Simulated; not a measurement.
Computed with an electronic-structure code on PBE0-D4/def2-TZVP structures; ΔE is electronic, products minus reactants. CCSD(T)/CBS adds triple-zeta CCSD(T) − MP2 to the extrapolated MP2 energy (def2 sets, frozen cores). DFT in def2-TZVPP. B3LYP here is the variant with VWN-RPA as its local correlation; programs differ in this. One conformer a species, not always the lowest.

Consider the ligand exchange at the Si–N bond: `[SiH3]C1=CN1[SiH3]` + `O[SiH](O)S` → `O[SiH](O)S[SiH3]` + `[SiH3]C1=CN1`.

```
             species  B3LYP-D4 energy (Eh)
`[SiH3]C1=CN1[SiH3]`            -714.17083
        `O[SiH](O)S`            -840.81800
  `O[SiH](O)S[SiH3]`           -1131.57310
      `[SiH3]C1=CN1`            -423.42851
```

Work out ΔE.

ΔE = (-1131.57310) + (-423.42851) − (-714.17083) − (-840.81800) = -0.01278 Eh = -8.0 kcal/mol. CCSD(T)/CBS gives -9.4 kcal/mol.

Largest T1 diagnostic among the species: 0.014.

From PBE to PBE0 (25 % exact exchange), in def2-TZVPP and without D4, ΔE moves by −0.7 kcal/mol.

Wall times of runs on species here (8 to 12 atoms): PBE0-D4/def2-TZVPP single point (4 runs), 3 to 4 s each; PBE0-D4/def2-TZVP vibrational analysis (3 runs), 1.8 to 2.9 min each. They ran on 2 to 4 threads of Arm Neoverse V1 or Arm Neoverse V2 (where recorded). Some hosts were shared, and the program was a development build.
